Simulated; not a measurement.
Two isomers of C2H2FNSe: A = `FC1([SeH])C=N1`, B = `FC1=NC[Se]1`.

Gas-phase electronic energies from the program, PBE0-D4/def2-TZVP geometries. CCSD(T)/CBS is the MP2 limit (def2-TZVPP, def2-QZVPP) plus CCSD(T) − MP2 in def2-TZVPP, frozen cores. Functionals use def2-TZVPP. B3LYP here is the variant with VWN-RPA as its local correlation; programs differ in this. For Se outer-core shells are correlated without core-valence functions, which leaves a few kJ/mol of doubt a bond. Scalar relativity is left out up to krypton. One conformer a species, not always the lowest.

A:

Z-matrix (Å, degrees):
```
C
Se 1 1.927
C 1 1.417 2 126.3
F 1 1.360 2 112.1 3 -159.6
N 1 1.466 2 118.4 3 61.7
H 2 1.469 1 93.5 3 104.6
H 3 1.082 1 154.4 2 -82.9
```

B:

```xyz
7

F    -0.7526   -2.2883   -0.2513
C    -0.3250   -1.0576   -0.1724
N    -0.4437   -0.2913    0.8247
C     0.2236    0.8599    0.2403
Se    0.5846   -0.0637   -1.4982
H     1.1480    1.1249    0.7499
H    -0.4350    1.7161    0.1070
```

Question: Which isomer does CCSD(T)/CBS put lower? Give the gap. (Estimate.)

Answer: The calculation gave: B, by 27.9 kcal/mol.

Question: Give E(B) − E(A) in kcal/mol with BLYP-D4, PBE0-D4, B3LYP-D4, ωB97M-V, LDA (SPW92), CCSD/def2-TZVPP, PBE-D4. (Estimate.)

Answer: Computed: BLYP-D4 -27.9, PBE0-D4 -29.0, B3LYP-D4 -27.8, ωB97M-V -26.6, LDA (SPW92) -31.6, CCSD/def2-TZVPP -27.4, PBE-D4 -29.3. None reverses the order clearly.

Question: Does the order hold for the free energy at 298.15 K (harmonic terms from PBE0-D4)? (An estimate is asked.)

Answer: The calculation gave: Yes: G(B) − G(A) = -23.9 kcal/mol, for one conformer each.

Largest T1 diagnostic: 0.013.

Leaving LDA and LC-ωPBE aside and taking each functional with its dispersion term where it has one, the values, not all of them listed here, spread over 3.5 kcal/mol, from PBE-QIDH to ωB97X-V. LDA lies −2.4 kcal/mol from PBE without D4. In def2-TZVPP, CCSD(T) changes the Hartree–Fock value by −3.2 kcal/mol (the triples alone add −1.0 kcal/mol) and MP2 changes it by −4.0 kcal/mol.

Wall-clock times of runs on species here (7 atoms): BLYP-D4/def2-TZVPP single point (2 runs), 1.4 to 1.8 s each; LC-wPBE/def2-TZVPP single point (2 runs), 1.9 to 3 s each; B3LYP-D4/def2-TZVPP single point (2 runs), 3.4 to 4.1 s each; wB97M-V/def2-TZVPP single point (2 runs), 8.5 to 10 s each; PBE0-D4/def2-TZVP relaxation (2 runs), 24 to 25 s each; PBE0-D4/def2-TZVP vibrational analysis (2 runs), 86 s to 2.1 min each. They ran on 4 threads of Arm Neoverse V1 or Intel Xeon Platinum 8488C (where recorded). Some hosts were shared, and the program was a development build.
